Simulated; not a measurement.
# Energy profile

The step: CH₆Si ([CH3][SiH3]) + HF + HF → SiH₃F ([F][SiH3]) + CH₄ + HF; bonds formed: Si1–F7, C2–H8, H6–F9; bonds broken: Si1–C2, H6–F7, H8–F9 (atoms numbered as in the saddle structure below).

| atom | x (Å) | y (Å) | z (Å) |
| --- | --- | --- | --- |
| Si1 | -0.7247 | -0.5308 | -0.7093 |
| C2 | -0.0353 | 0.0144 | 1.1714 |
| H3 | 0.1968 | -1.0920 | -1.7140 |
| H4 | -1.2849 | -1.7524 | -0.0455 |
| H5 | -1.9345 | 0.2139 | -1.1104 |
| H6 | 1.1899 | 0.9974 | -0.9505 |
| F7 | 0.1695 | 1.2457 | -1.2965 |
| H8 | 0.9638 | 0.0617 | 0.3535 |
| F9 | 2.0046 | 0.4564 | -0.3036 |
| H10 | 0.4933 | 0.8641 | 1.6199 |
| H11 | 0.0317 | -0.8658 | 1.8022 |
| H12 | -1.0702 | 0.3872 | 1.1828 |

Electronic energies by CCSD(T) at an estimated basis limit (MP2 extrapolated from triple and quadruple zeta, plus CCSD(T) − MP2 in triple zeta), on PBE0-D4/def2-TZVP structures; CH$_{8}$F$_{2}$Si, singlet; no counterpoise correction. Program: an electronic-structure code. Basis: def2-TZVPP and def2-QZVPP. Cores are frozen in the correlated methods. Extrapolation: Hartree–Fock as exp(−7.88 √X), correlation as X^−2.97.

Q: Give the profile in kJ/mol, counted from the separated reactants. (An estimate is asked for; the value comes from the calculation.)

A: Computed:
| point | kJ/mol |
| --- | --- |
| separated: CH$_{6}$Si (linked as [CH3][SiH3]; Si1, C2, H3, H4, H5, H10, H11, H12; singlet) + HF (H6, F7; singlet) + HF (H8, F9; singlet) | 0.0 |
| start structure | -35.5 |
| saddle | 152.7 |
| end structure | -158.0 |
| separated: SiH$_{3}$F (linked as [F][SiH3]; Si1, H3, H4, H5, F7; singlet) + CH$_{4}$ (C2, H8, H10, H11, H12; singlet) + HF (H6, F9; singlet) | -133.0 |

The T1 diagnostic stays at or below 0.012.

For scale, one of the runs: CCSD(T)/def2-TZVPP, 247 basis functions (an equivalent command: `dft run in.yaml --threads 4`). Time: 2.5 min of wall clock on 4 CPU threads; the host was shared. Peak host memory: 5.2 GiB.
